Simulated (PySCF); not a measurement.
BrH₃OSi. Atoms are numbered in the order given.

```xyz
6

Si     0.3719    -1.1334    -0.2749
O      2.0091    -0.9935    -0.1061
Br    -0.6759     0.7940     0.1802
H     -0.0277    -1.4890    -1.6667
H     -0.0477    -2.1489     0.7223
H      2.4537    -0.3375    -0.6657
```

The structure is a stationary point at PBE-D3(BJ)/def2-TZVP. One conformer was computed; it need not be the lowest.

The numbers are results of r2SCAN/def2-TZVPD in PySCF, not measurements.

ESP charges are fitted to the potential on shells at 1.4 to 2.0 van der Waals radii. Atomic charges (e):

| atom | ESP fit | meta-Löwdin | IAO |
|---|---|---|---|
| Si1 | 0.25 | 0.89 | 0.98 |
| O2 | -0.51 | -0.74 | -0.79 |
| Br3 | -0.15 | -0.29 | -0.29 |
| H4 | -0.02 | -0.12 | -0.15 |
| H5 | 0.03 | -0.10 | -0.13 |
| H6 | 0.40 | 0.36 | 0.38 |
